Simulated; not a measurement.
Relaxation of a periodic cell of 14 atoms, Ti$_{4}$HS$_{8}$F (surface 1T-TiS2 monolayer, adsorbate HF), to a largest force component of 0.08 eV/Å in at most 25 steps.

Computed with DFT PBE-D3(BJ), scalar-relativistic, plane waves, PAW. Settings: cutoff 420 eV, k mesh 2x2x1, fermi-dirac smearing 0.05 eV, no spin polarisation.

```xyz
14
Lattice="6.8200 0.0000 0.0000 -3.4100 5.9063 0.0000 0.0000 0.0000 15.9000" Properties=species:S:1:pos:R:3:forces:R:3
Ti 0.000 0.000 2.450 -0.01 0.25 -0.24
S 1.705 0.984 3.900 -0.03 1.16 -1.35
S 0.000 1.969 1.000 -0.04 -0.01 0.34
Ti -1.705 2.953 2.450 0.17 -0.16 -0.24
S 0.000 3.938 3.900 0.98 -0.57 -1.29
S -1.705 4.922 1.000 0.00 0.00 0.33
Ti 3.410 0.000 2.450 -0.01 -0.02 -0.10
S 5.115 0.984 3.900 0.02 0.01 -0.28
S 3.410 1.969 1.000 0.04 0.04 0.37
Ti 1.705 2.953 2.450 -0.13 -0.04 -0.14
S 3.410 3.938 3.900 -1.10 -0.66 -1.17
S 1.705 4.922 1.000 0.01 0.00 0.32
F -1.652 4.952 5.210 0.31 0.03 3.23
H -2.495 4.842 5.610 -0.20 -0.03 0.20
```

Where does it end, and by what steps?

The run converged. The threshold is loose, so the end isn't yet a minimum. Limits of this set-up: coarse k mesh, slab without dipole correction. After 9 steps the energy has fallen by 1.791 eV; F13 moved furthest, 1.33 Å.

```csv
step,energy less start (eV),largest force component (eV/Å),accepted
0,0.0000,3.231,yes
1,-0.7696,2.153,yes
2,-1.1298,1.330,yes
3,-1.3872,0.768,yes
4,-1.6127,1.019,yes
5,-1.6890,1.320,yes
6,-1.7436,0.787,yes
7,-1.7765,0.087,yes
8,-1.7818,0.153,yes
9,-1.7910,0.055,yes
```

```xyz
14
Lattice="6.8200 0.0000 0.0000 -3.4100 5.9063 0.0000 0.0000 0.0000 15.9000" Properties=species:S:1:pos:R:3
Ti -0.049 0.177 2.325
S 1.733 1.038 3.731
S -0.010 1.984 0.880
Ti -1.653 3.010 2.330
S -0.021 4.028 3.772
S -1.618 4.951 0.883
Ti 3.364 -0.078 2.329
S 5.201 1.054 3.764
S 3.427 2.078 0.889
Ti 1.876 2.990 2.314
S 3.413 3.935 3.770
S 1.737 4.971 0.920
F -1.966 4.767 6.490
H -2.531 4.419 5.823
```

Whether the end is a true minimum wasn't checked by a vibrational analysis.

Time of the run: 84 s on 1 thread of Arm Neoverse V2 (shared host), peak memory 0.79 GiB.
